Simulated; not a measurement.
Results of a calculation; reference values are marked as such.
Problem. Level of theory: non-relativistic Kohn-Sham, LDA (Slater exchange, Perdew-Wang correlation), spin-unpolarised, spherical densities, point nucleus (a radial shooting solver on a logarithmic mesh with Libxc functionals). Response by self-consistent Sternheimer equations with the Hartree and adiabatic LDA kernel. For heavy and open-shell atoms this level of theory can miss by tens of per cent. Rank Ar, No2+, Cf, Yb+, C (NIST ground configurations) by static dipole polarisability, largest first.

Solution. Cf 225.4, Yb+ 73.76, C 14.48, Ar 12.00, No2+ 7.883 bohr^3.

Time and hardware: 5 timed runs behind this took 0.26 to 6.6 s of wall time each (median 1.6 s), on one thread (processor not recorded).
